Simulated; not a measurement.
Program: an electronic-structure code. Geometries: PBE0-D4/def2-TZVP. ΔE: electronic, gas phase. CCSD(T)/CBS adds triple-zeta CCSD(T) − MP2 to the extrapolated MP2 energy (def2 sets, frozen cores). Functionals use def2-TZVPP. Each species was taken in one conformer, which may not be the lowest.

Consider the ligand exchange at a B–N bond: `BNCC` + `CN[SiH3]` → `BN(C)[SiH3]` + `CCN`.

| species | PBE energy (Eh) |
| --- | --- |
| `BNCC` | -160.48599 |
| `CN[SiH3]` | -386.32819 |
| `BN(C)[SiH3]` | -411.76771 |
| `CCN` | -135.04122 |

Q: Work out ΔE.

A: ΔE = (-411.76771) + (-135.04122) − (-160.48599) − (-386.32819) = 0.00525 Eh = +13.8 kJ/mol. CCSD(T)/CBS gives +8.5 kJ/mol.

Largest T1 diagnostic among the species: 0.012.

At CCSD(T), def2-SVP lies +3.5 kJ/mol from the extrapolated value and def2-TZVPP −0.6 kJ/mol. In def2-TZVPP, CCSD(T) changes the Hartree–Fock value by −6.5 kJ/mol (the triples alone add −1.3 kJ/mol) and MP2 changes it by −6.5 kJ/mol. Leaving LDA and LC-ωPBE aside and taking each functional with its dispersion term where it has one, the values, not all of them listed here, spread over 4.1 kJ/mol, from revPBE-D4 to CAM-B3LYP-D4.

Wall times of runs on species here (10 to 12 atoms): revPBE-D4/def2-TZVPP single point (4 runs), 0.9 to 3.9 s each; PBE0-D4/def2-TZVP vibrational analysis (4 runs), 47 s to 3.8 min each. They ran on 2 threads (processor not recorded). The program was a development build.
